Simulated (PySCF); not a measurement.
NICS in isomers of C9H9N.

Definitions: NICS(0) = −σiso at the ring centroid; NICS(1) = −σiso and NICS(1)zz = −σzz at ±1 Å along the ring normal z. Level: GIAO PBE0/pcSseg-1 (PySCF, non-relativistic, gas phase) on the GFN2-xTB geometries, one conformer each. Atom numbers follow the mapped SMILES.

Problem. Order these rings by mean NICS(1)zz, lowest (most negative) first (ppm).
A. ring C8–C9–C10 in `[CH3:1][C:2]1=[C:3]([C:4]#[N:5])[CH:6]=[CH:7][C:8]12[CH2:9][CH2:10]2`
B. ring C2–C3–C4–C5–C9–C10 in `[CH3:1][c:2]1[cH:3][cH:4][c:5]2[nH:6][cH:7][cH:8][c:9]2[cH:10]1`
C. ring C2–C3–C4–C5–C6–C7 in `[NH2:1][c:2]1[cH:3][cH:4][c:5]2[c:6]([cH:7]1)[CH:8]=[CH:9][CH2:10]2`
D. ring C2–C3–C4–N5–C10 in `[CH3:1][c:2]1[cH:3][cH:4][n:5]2[cH:6][cH:7][cH:8][cH:9][c:10]12`

Solution. D (-39.0), B (-29.2), C (-24.2), A (-22.5).

```
             SMILES                                               ring  NICS(0)  NICS(1)  NICS(1)zz  HOMA  rms pucker (Å)  ring atoms with four or more neighbours
     Cc1ccn2ccccc12  5-membered ring with N; formal bonds all aromatic    -17.0    -14.7      -39.0  0.91            0.00                                        0
  Cc1ccc2[nH]ccc2c1   6-membered carbocycle; formal bonds all aromatic    -10.1    -11.8      -29.2  0.95            0.00                                        0
  Nc1ccc2c(c1)C=CC2   6-membered carbocycle; formal bonds all aromatic     -8.2    -10.1      -24.2  0.98            0.00                                        0
CC1=C(C#N)C=CC12CC2     3-membered carbocycle; formal bonds all single    -42.7     -7.2      -22.5     –            0.00                                        3
```

NICS(0) gives another order. The isotropic NICS(1) gives the same order. HOMA uses Krygowski's 1993 parameters; it is left out where a ring has a four-coordinate atom, a triple bond, no multiple bond or a kind of bond without parameters. NICS(1) and NICS(1)zz are means over the two faces.

Cost: 4 timed runs behind this (PBE0/pcSseg-1 NMR shielding; inputs of 19 atoms) took 35 to 43 s of wall time each, on one thread (processor not recorded).
